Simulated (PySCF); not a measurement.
The numbers are results of PBE-D3(BJ)/def2-TZVP // B3LYP-D3(BJ)/def2-TZVP run with PySCF 2.14.0, not measurements. All species are isolated molecules in the gas phase. One relaxed conformer stands for a flexible species; it need not be the lowest. Delta-SCF ions had no search for a lower state. Excitations are Tamm–Dancoff values on a coarser integration grid. The basis has no diffuse functions, so Rydberg states are missing or too high.

Reference species (SMILES): `OCNC` (C–N–C–O torsion 171°, N–C–O–H torsion -49°) (neutral, multiplicity 1).

- HOMO: -5.34 eV
- T1 excitation (TDA): 5.57 eV
- vertical ionisation energy (Delta-SCF): 8.87 eV

Changed species: `C[C@@H](N)O`.

Q: What does the change do to the HOMO, T1 excitation (TDA) and vertical ionisation energy (Delta-SCF)?

A: the HOMO drops by 0.56 eV, to -5.90 eV; the T1 excitation (TDA) increases by 0.38 eV, to 5.95 eV; the vertical ionisation energy (Delta-SCF) rises by 0.66 eV, to 9.53 eV.
